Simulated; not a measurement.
All-electron atom: the calcium ion Ca3+ in [He] 2s2 2p5.75 3s2 3p5.25 (fractional occupations, a model configuration).

All-electron calculation, scalar-relativistic Kohn-Sham, XLYP, spin-polarised, spherical densities, finite nucleus; open shells are filled with parallel spins first; Fermi nuclear charge, rms radius 3.4776 fm. Program: a radial shooting solver on a logarithmic mesh with Libxc functionals.

Energy parts (hartree):
total: -675.30344
kinetic: 680.00072
electron-nucleus: -1580.27283
Hartree: 260.11236
exchange-correlation: -35.14369

Orbitals (lengths in bohr, moments of r in powers of bohr; <r^-3> diverges for s and p1/2):
| orbital | occ. | eigenvalue (hartree) | <r^-3> | <r^4> | <r^2> |
|---|---|---|---|---|---|
| 1s up | 1 | -147.0531 | - | 0.0001623 | 0.007938 |
| 1s down | 1 | -147.0206 | - | 0.0001622 | 0.007935 |
| 2s up | 1 | -16.82626 | - | 0.04283 | 0.1556 |
| 2s down | 1 | -16.77769 | - | 0.04291 | 0.1557 |
| 2p up | 3 | -13.94366 | 190.0 | 0.03547 | 0.1307 |
| 2p down | 2.75 | -13.88561 | 189.6 | 0.03560 | 0.1310 |
| 3s up | 1 | -2.97152 | - | 3.198 | 1.419 |
| 3s down | 1 | -2.92785 | - | 3.255 | 1.429 |
| 3p up | 3 | -2.24575 | 22.59 | 4.596 | 1.652 |
| 3p down | 2.25 | -2.20431 | 22.41 | 4.730 | 1.672 |
| 3d up | 0 | -1.17705 | 1.740 | 12.40 | 2.480 |
| 3d down | 0 | -1.14487 | 1.698 | 13.35 | 2.566 |
| 4s up | 0 | -0.91526 | - | 110.7 | 8.792 |
| 4s down | 0 | -0.90748 | - | 113.2 | 8.894 |

The highest occupied level is 3p down at -59.982 eV. Spin moment in Bohr magnetons: 1. The density falls to 0.001 e/bohr^3 at r = 2.81 bohr.

The calculation behind this took 0.24 s of wall time on one thread of Intel Xeon Platinum 8259CL. The host was shared with other jobs.
